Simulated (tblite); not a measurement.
C3H8O2SeSi.
Numbering: `[OH:1][CH2:2]/[CH:3]=[CH:4]/[O:5][SiH2:6][SeH:7]` (hydrogens: H8 on O1; H9, H10 on C2; H11 on C3; H12 on C4; H13, H14 on Si6; H15 on Se7)

Computed with GFN2-xTB (tblite), gas phase: L-BFGS steps from a force-field or distance-geometry start until the largest atomic force falls under 0.01 eV/Å.

Step 32: E = -641.5931 eV
```
atom  x, y, z in Å  |  force x, y, z in eV/Å
O1     -2.7106   -0.7186    0.4949   -0.031  -0.010   0.020
C2     -2.3096    0.4331   -0.1976   -0.021   0.007   0.007
C3     -0.8846    0.4238   -0.6681    0.020  -0.014  -0.010
C4     -0.0548   -0.5868   -0.4749    0.008  -0.028  -0.011
O5      1.2245   -0.6137   -0.9202    0.008  -0.024   0.014
Si6     2.6417   -0.5697   -0.1406   -0.008   0.017   0.006
Se7     3.1384    1.6207    0.3037    0.046  -0.005   0.030
H8     -2.7322   -1.4607   -0.1175    0.025  -0.034  -0.015
H9     -2.4430    1.2624    0.5039   -0.019   0.015   0.028
H10    -2.9690    0.6157   -1.0594   -0.020   0.048  -0.028
H11    -0.5682    1.3189   -1.1822    0.047  -0.012  -0.031
H12    -0.3544   -1.4860    0.0501   -0.018   0.012   0.049
H13     2.6099   -1.2666    1.1407    0.011  -0.010  -0.019
H14     3.5356   -1.1063   -1.1475   -0.010   0.020  -0.024
H15     1.8718    2.1418   -0.1128   -0.038   0.018  -0.015
```

Step 33: E = -641.5939 eV
```
atom  x, y, z in Å  |  force x, y, z in eV/Å
O1     -2.7136   -0.7181    0.4924   -0.027  -0.007   0.002
C2     -2.3104    0.4344   -0.1982   -0.013  -0.006   0.015
C3     -0.8850    0.4239   -0.6663    0.011  -0.026  -0.024
C4     -0.0567   -0.5874   -0.4708    0.016  -0.023  -0.013
O5      1.2217   -0.6149   -0.9179    0.019  -0.033   0.007
Si6     2.6399   -0.5707   -0.1415    0.037  -0.005   0.029
Se7     3.1365    1.6199    0.3035    0.037  -0.003   0.031
H8     -2.7277   -1.4598   -0.1211    0.020  -0.036  -0.007
H9     -2.4410    1.2617    0.5055   -0.040   0.030   0.027
H10    -2.9673    0.6181   -1.0619   -0.024   0.054  -0.012
H11    -0.5691    1.3164   -1.1853    0.052  -0.016  -0.024
H12    -0.3548   -1.4852    0.0577   -0.023   0.018   0.047
H13     2.6155   -1.2716    1.1406    0.005   0.013  -0.058
H14     3.5371   -1.1021   -1.1504   -0.038   0.027  -0.005
H15     1.8705    2.1435   -0.1138   -0.031   0.013  -0.012
```

**Question.** Estimate the geometry and energy of step 34. (The exact step hangs on the optimiser's Hessian estimate; all steps are aligned on step 33, rigid shifts and turns removed.)

**Answer.** E = -641.5948 eV, largest force 0.088 eV/Å
```
atom  x, y, z in Å  |  force x, y, z in eV/Å
O1     -2.7183   -0.7174    0.4894   -0.018  -0.008  -0.034
C2     -2.3117    0.4360   -0.1987    0.000  -0.012   0.016
C3     -0.8855    0.4231   -0.6650   -0.005  -0.034  -0.034
C4     -0.0591   -0.5892   -0.4666    0.018  -0.012  -0.010
O5      1.2184   -0.6178   -0.9155    0.028  -0.043   0.003
Si6     2.6377   -0.5718   -0.1422    0.075  -0.018   0.040
Se7     3.1348    1.6188    0.3038    0.011   0.007   0.027
H8     -2.7205   -1.4595   -0.1246    0.013  -0.023   0.011
H9     -2.4390    1.2612    0.5081   -0.058   0.033   0.015
H10    -2.9657    0.6225   -1.0649   -0.021   0.055   0.018
H11    -0.5689    1.3126   -1.1897    0.050  -0.028  -0.012
H12    -0.3562   -1.4845    0.0671   -0.023   0.026   0.040
H13     2.6216   -1.2775    1.1390   -0.001   0.031  -0.082
H14     3.5386   -1.0965   -1.1532   -0.061   0.029   0.007
H15     1.8695    2.1482   -0.1146   -0.007  -0.003  -0.004
```

The energy changes by -0.0009 eV. The first-order estimate −F·Δx gives -0.0012 eV and the mean of the old and new forces, exact on a quadratic surface, -0.0009 eV. The step makes an angle of 71° with the force vector and moves no atom by more than 0.010 Å.

The cost below is that of the whole relaxation. Time: 1.1 s of wall time. Hardware: one thread of an Arm Neoverse N1, no GPU, shared host with 64 logical CPUs at a one-minute load of 54.
